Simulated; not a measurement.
Isolated molecules relaxed with PBE0-D4/def2-TZVP; ΔE leaves out vibrations. CBS: MP2 limit from def2 TZ/QZ plus the TZ coupled-cluster correction, frozen cores. For Br outer-core shells are correlated without core-valence functions, which leaves a few kJ/mol of doubt a bond. Scalar relativity is left out up to krypton. Each species was taken in one conformer, which may not be the lowest.

`CNC(=O)[SiH2]Cl` + HBr → `Cl[SiH2]Br` + `CNC=O`  (ligand exchange at the Si–C bond)

```json
{"species": "`CNC(=O)[SiH2]Cl`", "CCSD(T)/def2-TZVPP energy (Eh)": "-958.31675"}
{"species": "HBr", "CCSD(T)/def2-TZVPP energy (Eh)": "-2573.30857"}
{"species": "`Cl[SiH2]Br`", "CCSD(T)/def2-TZVPP energy (Eh)": "-3322.78153"}
{"species": "`CNC=O`", "CCSD(T)/def2-TZVPP energy (Eh)": "-208.87981"}
```

Q: Work out ΔE.

A: ΔE = (-3322.78153) + (-208.87981) − (-958.31675) − (-2573.30857) = -0.03602 Eh = -0.98 eV. CCSD(T)/CBS gives -1.02 eV.

Largest T1 diagnostic among the species: 0.015.

In def2-TZVPP, CCSD(T) changes the Hartree–Fock value by +0.24 eV (the triples alone add +0.04 eV) and MP2 changes it by +0.17 eV. The D4 term adds +0.06 eV with B3LYP and +0.04 eV with PBE0; it sums over pairs of atoms, weighted by their polarisabilities, and B3LYP, whose exchange is more repulsive, gets the larger term. From PBE to PBE0 (25 % exact exchange), in def2-TZVPP and without D4, ΔE moves by −0.08 eV.

B3LYP here is the variant with VWN-RPA as its local correlation; programs differ in this.

Wall-clock times of runs on species here (2 to 12 atoms): PBE0-D4/def2-TZVPP single point (4 runs), 0.5 to 2.6 s each on 2 threads, plus one NVIDIA H100 GPU for one of the runs; PBE0-D4/def2-TZVP vibrational analysis (3 runs), 3.5 to 94 s each on 2 threads. They ran on AMD EPYC 7R13 or Arm Neoverse V1 (where recorded). Some hosts and some GPUs were shared, and the program was a development build.
